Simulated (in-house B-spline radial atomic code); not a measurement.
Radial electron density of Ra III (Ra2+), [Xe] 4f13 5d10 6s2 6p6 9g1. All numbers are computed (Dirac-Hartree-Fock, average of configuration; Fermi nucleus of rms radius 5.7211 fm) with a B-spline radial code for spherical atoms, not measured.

Columns: r (bohr), 4πr²n(r) (electrons per bohr), bar.

```
0.000399    4.806 #
 0.00053    7.334 ##
0.000702    11.03 ###
0.000931     16.4 ####
 0.00123    23.92 ######
 0.00164    34.66 #########
 0.00217    48.56 #############
 0.00288    66.19 #################
 0.00381    86.36 #######################
 0.00505    107.1 ############################
  0.0067    124.4 #################################
 0.00889      133 ###################################
  0.0118    130.5 ##################################
  0.0156    121.2 ################################
  0.0207    117.9 ###############################
  0.0274    132.9 ###################################
  0.0364    159.4 ##########################################
  0.0482    167.5 ############################################
   0.064    146.2 ######################################
  0.0848    136.3 ####################################
   0.112    157.9 #########################################
   0.149    148.4 #######################################
   0.198    101.6 ###########################
   0.262    103.2 ###########################
   0.347      108 ############################
   0.461    63.56 #################
   0.611    37.33 ##########
   0.809    30.78 ########
    1.07    17.88 #####
    1.42    9.762 ###
    1.89    6.099 ##
     2.5    2.453 #
    3.32   0.4514 
     4.4  0.04075 
    5.83  0.01338 
    7.73 0.0007889 
    10.2  0.01211 
    13.6 0.001457 
      18  0.01962 
    23.9 0.007772 
    31.6 0.004165 
      42  0.05206 
    55.6 0.007755 
    73.7 2.227e-05 
    97.8 7.794e-10 
     130 1.287e-15
```

On this grid the curve has 7 maxima, near 0.00889, 0.0482, 0.112, 0.347, 10.2, 18, 42 bohr.

The 4f5/2 radial function P(r) = rR(r), positive near the nucleus, with its small component Q(r) (sign convention: Q ≈ (P' + κP/r)/2c):

| r (bohr) | P | Q |
| --- | --- | --- |
| 0.0207 | 0.004133 | 0.004244 |
| 0.0364 | 0.02651 | 0.01558 |
| 0.064 | 0.1414 | 0.04506 |
| 0.112 | 0.5469 | 0.08901 |
| 0.198 | 1.342 | 0.0994 |
| 0.347 | 1.656 | 0.046 |
| 0.611 | 0.8202 | 0.003777 |
| 1.07 | 0.1188 | -0.0007372 |
| 1.89 | 0.002811 | -2.981e-05 |

Run time: the calculation behind this took 6.6 s of wall time on one thread (processor not recorded).
